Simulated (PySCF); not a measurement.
## Finite-field polarisability of Co²⁺ (cobalt, charge +2)

[Ar] 3d7, high-spin 4F determinant. Computed with PySCF 2.14 in x2c-TZVPPall with one added diffuse shell each of s, p, d, f type (7s6p5d3f1g, 80 functions), with scalar relativity by spin-free X2C-1e. Frozen: [Ar]. Energy changes in a uniform field (μhartree):

```
axis  F (au)        HF       MP2      CCSD   CCSD(T)
   x  0.0083  -101.037  -113.341  -111.589  -113.386
   x  0.0166  -404.328  -453.639  -446.629  -453.840
   y  0.0083  -101.037  -113.341  -111.589  -113.386
   y  0.0166  -404.328  -453.639  -446.629  -453.840
   z  0.0083  -101.045  -113.354  -111.603  -113.400
   z  0.0166  -404.460  -453.846  -446.842  -454.071
```

Question: Derive α along x at CCSD(T) from the two fields.

Answer: With ΔE = −αF²/2 − γF⁴/24, α = −(16 ΔE(F) − ΔE(2F))/(6F²) = 3.291 bohr³.

Question: And the mean polarisability at each level?

Answer: HF 2.933, MP2 3.290, CCSD 3.239, CCSD(T) 3.291 bohr³.
